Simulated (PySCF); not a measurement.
Isomers of C7H10O. Method used: PBE0-D3(BJ)/def2-SVP geometry optimisation, gas phase in PySCF. One conformer each; no zero-point energy, no entropy. No frequencies were run at this level. Point groups hold within 0.08 Å.

Problem. Rank from lowest to highest electronic energy at this level (kcal/mol).
A. `[CH2:1]=[CH:2][C@H:3]1[CH2:4]/[C:5](=[CH:6]\[CH3:7])[O:8]1` with C1–C2–C3–C4 127°
B. `O=C1[C@H]2CC[C@@H]1CC2`

Solution. B (0.0), A (48.6).

As drawn, the lower has a C=O bond, which the higher lacks; the higher has a four-membered ring and a C=C bond outside aromatic rings, which the lower lacks.

```csv
SMILES,E (Eh),E rel (kcal/mol),dipole (D),point group,"A, B, C (MHz)"
O=C1[C@H]2CC[C@@H]1CC2,-347.34185,0.0,2.82,C2v,"2792, 2318, 2146"
C=C[C@H]1C/C(=C\C)O1,-347.26444,48.6,2.06,C1,"7323, 984.7, 931.4"
```

Timing: of two timed runs behind this (PBE0-D3(BJ)/def2-SVP geometry optimisation; inputs of 18 atoms), the shorter needed 34 s of wall time and the longer 53 s, on one thread of Arm Neoverse V2 (where recorded). Some hosts were shared with other jobs.
